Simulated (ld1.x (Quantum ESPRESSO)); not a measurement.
# Pa (Z = 91): PAW pseudisation with PBEsol, scalar-relativistic reference atom.

ld1.x (Quantum ESPRESSO) 7.5 input, shortened:

```
&input
   title='Pa', zed=91., rel=1, dft='PBESOL', iswitch=3,
   config='[Rn] 5f2 6d1 7s2 7p0'
 /
 &inputp
   pseudotype=3, lpaw=.true., tm=.true., lloc=-1, rcloc=1.00,
   nlcc=.true.,
   which_augfun='BESSEL', rmatch_augfun=0.90
 /
8
6S  1  0   2.00   0.00  2.25  2.60  0.0
7S  2  0   2.00   0.00  2.25  2.60  0.0
6P  2  1   6.00   0.00  3.10  3.55  0.0
7P  3  1   0.00   0.00  3.10  3.55  0.0
6D  3  2   1.00   0.00  3.60  4.50  0.0
6D  3  2   0.00   0.15  3.60  4.50  0.0
5F  4  3   2.00   0.00  1.00  1.25  0.0
5F  4  3   0.00   1.50  1.00  1.25  0.0
 &test
   configts(1)='5f2 6s2 6p6 6d1 7s2 7p0'
 /
```

Calculated quality:

```
Configuration tests                       : test run stopped at test 1 of 7 (negative rho)
Lowest eigenvalue of the overlap operator : -1.30 (p channel); it is negative, so in a basis up to 400 Ry S is not positive definite and the file is unfit for use
```

The ghost test of this file was not conclusive. Its overlap operator is not positive definite in a basis up to 400 Ry (lowest eigenvalue s -0.04, p -1.30, d -1.20), so the file is unfit for use: the generalised eigenproblem breaks down once the basis is large enough, and its test numbers describe a broken file.

Generation and tests took about 1.5 s on one core of a shared server CPU.
